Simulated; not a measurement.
`[Cl][InH]` radical. The species carries charge 0 and has multiplicity 2. In takes the def2 core potential.

```xyz
3

Cl   -0.5485    1.1109   -1.4474
In   -0.2472    0.1608    0.6972
H     0.7957   -1.2717    0.7501
```

What are the harmonic wavenumbers in cm⁻¹ at PBE0-D4/def2-TZVP (finite differences of forces, unscaled)? (Best estimate.)

Computed: 335, 411, 1549.

Is this a minimum?

Yes, all 3 modes are real.

Give the ideal-gas thermochemistry at 298.15 K and 1 bar (rigid rotor, harmonic oscillator; point group Cs, symmetry number 1).

Zero-point energy 13.7 kJ/mol; H(298) − E = 25.4 kJ/mol; entropy 280.6 J/(mol·K), of which translation 171.5, rotation 94.3, vibration 9.1, electronic 5.8; G(298) − E = -58.2 kJ/mol.

And at 400, 500, 600, 800 and 1000 K?


```json
{"T (K)": "400", "H − E (kJ/mol)": "30.3", "S (J/mol/K)": "294.5", "G − E (kJ/mol)": "-87.6"}
{"T (K)": "500", "H − E (kJ/mol)": "35.2", "S (J/mol/K)": "305.6", "G − E (kJ/mol)": "-117.6"}
{"T (K)": "600", "H − E (kJ/mol)": "40.3", "S (J/mol/K)": "314.9", "G − E (kJ/mol)": "-148.6"}
{"T (K)": "800", "H − E (kJ/mol)": "50.9", "S (J/mol/K)": "330.1", "G − E (kJ/mol)": "-213.2"}
{"T (K)": "1000", "H − E (kJ/mol)": "61.8", "S (J/mol/K)": "342.2", "G − E (kJ/mol)": "-280.4"}
```

Wall-clock times of runs on this molecule (3 atoms): PBE0-D4/def2-TZVP relaxation, 7.5 s; PBE0-D4/def2-TZVP vibrational analysis, 14 s. They ran on 2 threads (processor not recorded). The program was a development build.
